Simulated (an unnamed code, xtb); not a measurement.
## C4H11FSi2: 3 structures ranked

3 gas-phase structures of C4H11FSi2, from a drawn sample of its isomers (lower ones may exist). Each was relaxed with GFN2-xTB; where two conformers were screened, the lower at r2SCAN-D4/def2-SVP//GFN2-xTB is listed:

A. `F[Si@@H]1CCC[SiH2]C1`, a singlet
B. `C[Si@H](F)[SiH2]C1CC1`, a singlet
C. `C[Si@@H]1CCC[Si@H]1F`, a singlet

**Question.** Make a reasoned guess at their ranking by r2SCAN-D4/def2-SVP//GFN2-xTB single-point energy.

**Answer.** Calculated order at r2SCAN-D4/def2-SVP//GFN2-xTB: A (0.0), C (11.3), B (37.7) kcal/mol.

Energies above the lowest of each column, in kcal/mol; the last columns are at r2SCAN-D4/def2-SVP geometries:

```
structure  GFN2-xTB  HF/STO-3G  r2SCAN-D4/def2-SVP//GFN2-xTB  r2SCAN-D4/def2-SVP  CCSD(T)/def2-SVP + ΔMP2/def2-TZVPP
        A       0.0        0.0                           0.0                 0.0                                 0.0
        C       8.3        7.5                          11.3                10.1                                11.5
        B      21.5       49.5                          37.7                36.2                                37.4
```

Every level run on A puts it lowest or level with the lowest. Flexible structures stand in one conformer each, not always the lowest. ΔMP2 is the change of the MP2 energy from the smaller to the larger basis.

Programs: unnamed code, xtb 6.7.1.

Wall-clock times with 18 atoms in the input: unnamed code (15 runs), 0.24 to 51 s each. They ran on 4 threads of Arm Neoverse V1. Each time covers all that its run computed. The hosts were shared with other jobs. The unnamed code was a development build.
